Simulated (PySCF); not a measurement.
Work out the structure from these simulated measurements.

Formula: C3H12InSb.

- Rotational structure: rotational constants A, B, C: 2.713, 0.575, 0.575 GHz [PBE0-D3(BJ)/def2-SVP]
- 1H NMR: chemical shifts (computed TMS as zero) by class: 4.78 (3 H), 0.85 (9 H) ppm [GIAO KT2/pcSseg-1 (def2-TZVP on In, def2-TZVP on Sb)]
- Polarisability: 130.0 au [CAM-B3LYP/def2-SVPD]
- UV, first state: lowest singlet excitation: 6.14 eV (202 nm, f = 0.090 summed over 2 states within 0.01 eV) [TDDFT CAM-B3LYP/def2-SVPD]
- Dipole: 4.75 D [CAM-B3LYP/def2-SVPD]
- 13C NMR: chemical shifts (computed TMS as zero) by class: 7.0 (3 C) ppm [GIAO KT2/pcSseg-1 (def2-TZVP on In, def2-TZVP on Sb)]
- Triplet: lowest triplet excitation (Tamm–Dancoff): 5.36 eV [TDA CAM-B3LYP/def2-SVPD]

The electronic properties come from PySCF, for the isolated species, density fitting. Levels stand in brackets. Isolated species at its PBE0-D3(BJ)/def2-SVP geometry, gas phase. Atoms past krypton carry effective core potentials; spin–orbit coupling is left out. NMR values are class means; diastereotopic atoms form classes of their own.

Task: What is the compound? Reason from the data.

Result: 3 carbons fall into 1 class: carbon bonded to Sb and 3 H (7.0 ppm, 3 C). Hydrogen classes from least to most shielded: 3 H on an indium bonded to Sb and 3 H (4.78 ppm), 9 H on 3 like atoms (carbon bonded to Sb and 3 H) (0.85 ppm). The optimised geometry has point group C3 and is a prolate symmetric top. Structure: `[H][In]([H])([H])<-[Sb]([CH3])([CH3])[CH3]` (In(SbMe3)H3). The assignments are read from this structure; whether some other isomer fits the data as well wasn't checked. NMR values of atoms bound to In and Sb lack the spin–orbit term that these neighbours bring.

Timing: 3 timed runs behind this (inputs of 17 atoms) needed 42 to 84 s of wall time each, on one thread of Arm Neoverse V2. For example: TDDFT CAM-B3LYP/def2-SVPD, 57 s; PBE0-D3(BJ)/def2-SVP geometry optimisation, 84 s. This isn't a like-for-like benchmark. The hosts were shared, so the times are rough.
